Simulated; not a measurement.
CH5NOZn can be A, `NC[O][ZnH]`, or B, `C[O][Zn][NH2]`.

Isolated molecules relaxed with PBE0-D4/def2-TZVP; ΔE leaves out vibrations. CCSD(T)/CBS adds triple-zeta CCSD(T) − MP2 to the extrapolated MP2 energy (def2 sets, frozen cores). DFT in def2-TZVPP. B3LYP here is the variant with VWN-RPA as its local correlation; programs differ in this. Scalar relativity is left out up to krypton. One conformer a species, not always the lowest.

A:

```xyz
9

N     0.693   -1.020   -0.251
C    -0.181   -0.164   -1.003
O    -0.777    0.902   -0.324
Zn   -0.526    1.262    1.398
H     1.517   -0.550    0.099
H     0.226   -1.522    0.492
H    -0.972   -0.799   -1.423
H     0.402    0.236   -1.842
H    -0.381    1.656    2.854
```

B:

```xyz
9

C     0.1314   -1.3202    1.4193
O     0.8161   -0.2468    0.8412
Zn    0.2676    0.7238   -0.5315
N    -0.0679    1.8514   -1.9065
H    -0.8464   -1.0320    1.8310
H     0.7296   -1.7140    2.2492
H    -0.0361   -2.1489    0.7168
H    -0.8688    2.4585   -1.7968
H    -0.1254    1.4282   -2.8227
```

**Question.** Which is lower in electronic energy at CCSD(T)/CBS, and by how much? (Best estimate.)

**Answer.** The program gave: B, by 46.7 kJ/mol.

**Question.** Give E(B) − E(A) in kJ/mol with PBE-D4, B2PLYP, B3LYP, HF/def2-TZVPP, MP2/def2-TZVPP, CCSD/def2-TZVPP, ωB97M-V. (An estimate is asked.)

**Answer.** The calculation gave: PBE-D4 -33.3, B2PLYP -43.9, B3LYP -41.1, HF/def2-TZVPP -38.0, MP2/def2-TZVPP -48.5, CCSD/def2-TZVPP -42.3, ωB97M-V -34.4. None reverses the order clearly.

Largest T1 diagnostic: 0.016.

In def2-TZVPP, CCSD(T) changes the Hartree–Fock value by −3.4 kJ/mol (the triples alone add +0.9 kJ/mol) and MP2 changes it by −10.5 kJ/mol. The D4 term adds +4.1 kJ/mol with B3LYP and +2.1 kJ/mol with PBE0; it sums over pairs of atoms, weighted by their polarisabilities, and B3LYP, whose exchange is more repulsive, gets the larger term.

Wall-clock times of runs on species here (9 atoms): PBE-D4/def2-TZVPP single point (2 runs), 0.8 to 2.2 s each; PBE0-D4/def2-TZVPP single point (2 runs), 0.9 to 2.8 s each; B97M-V/def2-TZVPP single point, 2.2 s; wB97M-V/def2-TZVPP single point (2 runs), 3.1 to 10 s each; PBE0-D4/def2-TZVP relaxation (2 runs), 14 to 61 s each; PBE0-D4/def2-TZVP vibrational analysis, 45 s. They ran on 4 threads of AMD EPYC 9R45 or Arm Neoverse V1. The hosts were shared, and the program was a development build.
